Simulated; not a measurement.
Reactions of CH₅Cl₂NSi, SMILES `C[Si](N)(Cl)Cl`.

Calculated with an electronic-structure code (gas phase, PBE0-D4/def2-TZVP geometries, no zero-point term in ΔE). CCSD(T)/CBS is the MP2 limit (def2-TZVPP, def2-QZVPP) plus CCSD(T) − MP2 in def2-TZVPP, frozen cores. This one scheme is used for every species. Functionals use def2-TZVPP. One conformer a species, not always the lowest.

| reaction | B2PLYP (eV) | CCSD/CBS(def2) (eV) | ωB97X-V (eV) | CCSD(T)/CBS(def2) (eV) |
| --- | --- | --- | --- | --- |
| `C[Si](N)(Cl)Cl` + tert-butanol → `COC(C)(C)C` + `N[SiH](Cl)Cl` | 1.07 | 1.11 | 1.05 | 1.11 |
| `C[Si](N)(Cl)Cl` + `N[SiH](Cl)Cl` → `N[Si](Cl)(Cl)[Si](N)(Cl)Cl` + CH₄ | 0.17 | 0.17 | 0.12 | 0.12 |
| `C[Si](N)(Cl)Cl` + CH₄ → `C[Si](C)(Cl)Cl` + NH₃ | 0.66 | 0.62 | 0.62 | 0.61 |
| `C[Si](N)(Cl)Cl` + `CC(O)F` → `COC(C)F` + `N[SiH](Cl)Cl` | 0.96 | 1.01 | 0.96 | 1.02 |

Largest T1 diagnostic: 0.011, for `COC(C)F`.

Wall times of runs on species here: PBE0-D4/def2-TZVP vibrational analysis (7 runs), 1.7 s to 3.9 min each. They ran on 2 to 4 threads of various AMD EPYC, Arm Neoverse and Intel Xeon processors (where recorded). Some shared hosts; development build.
